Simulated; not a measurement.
Reactions of CH$_{6}$OSSi (`O[SiH2]CS`).

Gas-phase electronic energies from the program, PBE0-D4/def2-TZVP geometries. CBS: MP2 limit from def2 TZ/QZ plus the TZ coupled-cluster correction, frozen cores. This one scheme is used for every species. Functionals use def2-TZVPP. No spin–orbit coupling; open shells (•) take unrestricted orbitals. def2 core potentials past Kr. For In outer-core shells are correlated without core-valence functions, which leaves a few kJ/mol of doubt a bond. Each species was taken in one conformer, which may not be the lowest.

```json
{"reaction": "`O[SiH2]CS` + `C[O][In]([CH3])[SH]` → `[CH3][In]([SH])[SiH2]O` + `COCS`", "CCSD(T)/CBS(def2) (kJ/mol)": "81"}
{"reaction": "`O[SiH2]CS` + `N[SiH](N)[SiH3]` → `[SiH3][SiH2]CS` + `N[SiH](N)O`", "CCSD(T)/CBS(def2) (kJ/mol)": "-31"}
{"reaction": "`O[SiH2]CS` + H–F → `F[SiH2]CS` + H₂O", "CCSD(T)/CBS(def2) (kJ/mol)": "-39"}
{"reaction": "`O[SiH2]CS` + `O=COCS` → `O[SiH2]OCS` + `O=CCS`", "CCSD(T)/CBS(def2) (kJ/mol)": "?"}
{"reaction": "`O[SiH2]CS` + H₂S → `SC[SiH2]S` + H₂O", "CCSD(T)/CBS(def2) (kJ/mol)": "?"}
{"reaction": "`O[SiH2]CS` → `[CH2][SiH2]O`• + `[SH]`•", "CCSD(T)/CBS(def2) (kJ/mol)": "326"}
{"reaction": "`O[SiH2]CS` → `[SiH3]OCS`", "CCSD(T)/CBS(def2) (kJ/mol)": "97"}
{"reaction": "`O[SiH2]CS` + CH₃OH → `CO[SiH2]CS` + H₂O", "CCSD(T)/CBS(def2) (kJ/mol)": "?"}
{"reaction": "`O[SiH2]CS` + `FCSS` → `SC[SiH2]SS` + `OCF`", "CCSD(T)/CBS(def2) (kJ/mol)": "58"}
{"reaction": "`O[SiH2]CS` → `OC[SiH2]S`", "CCSD(T)/CBS(def2) (kJ/mol)": "93"}
```

**Question.** Fill in the missing values. (Best estimate.)

**Answer.** Computed: `O[SiH2]CS` + `O=COCS` → `O[SiH2]OCS` + `O=CCS`: -64.5 kJ/mol; `O[SiH2]CS` + H₂S → `SC[SiH2]S` + H₂O: +30.9 kJ/mol; `O[SiH2]CS` + CH₃OH → `CO[SiH2]CS` + H₂O: -2.1 kJ/mol.

Largest T1 diagnostic: 0.015, for `O=COCS`.

Wall-clock times of runs on species here (2 to 13 atoms): PBE0-D4/def2-TZVPP single point (24 runs), 0.15 to 5.5 s each on 2 to 4 threads, plus one NVIDIA H100 GPU for 2 of the runs; PBE0-D4/def2-TZVP vibrational analysis (19 runs), 0.8 s to 3.5 min each on 2 to 4 threads, plus one NVIDIA H100 GPU for one of the runs. They ran on various AMD EPYC, Arm Neoverse and Intel Xeon processors (where recorded). Some hosts and some GPUs were shared, so the times are rough. The program was a development build.
